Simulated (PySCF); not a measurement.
Spectrum to structure. Method used: TDDFT PBE0/def2-SVPD, vertical, gas phase, core orbitals frozen in the response in PySCF 2.14.0, density-fitted response routines. Geometries: PBE0-D3(BJ)/def2-SVP, one conformer each.

| state | E (eV) | f |
| --- | --- | --- |
| S1 | 7.28 | 0.0049 |
| S2 | 7.44 | 0.0088 |
| S3 | 7.83 | 0.0014 |
| S4 | 8.02 | 0.033 |
| S5 | 8.34 | 0.0047 |
| S6 | 8.40 | 0.0091 |

Task: Which structure fits?
A. `Cn1cccc1`
B. `[CH2]1C[C@@H]([CH2][AlH]1)CCC`
C. `C1CCCC1CCl`

Result: C. Its S1, at 7.28 eV, is the highest among the candidates; the nearest of the others has S1 at 5.74 eV. S1 is HOMO→LUMO (71%), HOMO→LUMO+1 (19%). Löwdin shares by element: HOMO chlorine 67%, carbon 11% or more, hydrogen 5% or more (atoms not listed hold the other 17%); LUMO chlorine 36%, hydrogen 18% or more, carbon 18% or more (atoms not listed hold the other 28%). At the same level the other candidates give, for their lowest levels:
- `CCC[C@H]1C[CH2][AlH][CH2]1`: 4.60 eV (f 0.000); 5.20 eV (f 0.000); 6.18 eV (f 0.022); 6.62 eV (f 0.005); 6.70 eV (f 0.000); T1 4.30 eV; HOMO -7.02, LUMO -0.97 eV
- `Cn1cccc1`: 5.74 eV (f 0.000); 6.25 eV (f 0.126); 6.38 eV (f 0.028); 6.42 eV (f 0.018); 6.56 eV (f 0.001); HOMO -6.07, LUMO 0.73 eV
Triplets come from the Tamm–Dancoff approximation.

Cost: 3 timed runs behind this (TDDFT PBE0/def2-SVPD; inputs of 13 to 23 atoms) took 21 s to 3.9 min of wall time each, on one thread of Arm Neoverse V1 or Intel Xeon 6975P-C (where recorded). Some hosts were shared, so the times are rough.
